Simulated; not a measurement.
Reactions of `OCCCF`.

Isolated molecules relaxed with PBE0-D4/def2-TZVP; ΔE leaves out vibrations. CBS: MP2 limit from def2 TZ/QZ plus the TZ coupled-cluster correction, frozen cores. This one scheme is used for every species. DFT in def2-TZVPP. Elements past krypton have def2 core potentials. For Te outer-core shells are correlated without core-valence functions, which leaves a few kJ/mol of doubt a bond. Scalar relativity is left out up to krypton. One conformer a species, not always the lowest.

```csv
reaction,r2SCAN-D4 (kJ/mol),PBE0-D4 (kJ/mol),MP2/CBS(def2) (kJ/mol),CCSD(T)/CBS(def2) (kJ/mol)
`OCCCF` + H–F → `FCCF` + CH₃OH,50,55,74,64
`OCCCF` + `O[SiH3]` → `OCCO[SiH3]` + `CF`,48,48,55,51
`OCCCF` + `C1N[SiH2]O1` → `OCN1CO[SiH2]1` + `CCF`,-5,-6,-1,0
`OCCCF` + `NBO` → `NBOCCF` + CH₃OH,54,55,63,58
`OCCCF` + H₂Te → `OC[TeH]` + `CCF`,-3,0,-7,-1
`OCCCF` + `[NH2][Zn][OH]` → `[NH2][Zn][O]CF` + `CCO`,-3,1,13,6
`OCCCF` + `C=C(O)S` → `C=C(O)SCF` + `CCO`,-5,-1,0,3
`OCCCF` + `OCCO` → `OCCOCCO` + `CF`,45,46,49,46
`OCCCF` + `CC` → `CCCCCO` + H–F,-27,-34,-53,-43
`OCCCF` → `[CH]F` + `CCO`,392,395,400,373
```

Largest T1 diagnostic: 0.018, for `[CH]F`.

Wall times of runs on species here: PBE0-D4/def2-TZVP vibrational analysis (16 runs), 1.2 s to 2 min each. They ran on 2 to 4 threads of various AMD EPYC and Arm Neoverse processors (where recorded), plus one NVIDIA H100 GPU for one of the runs. Some shared hosts and GPUs; development build.
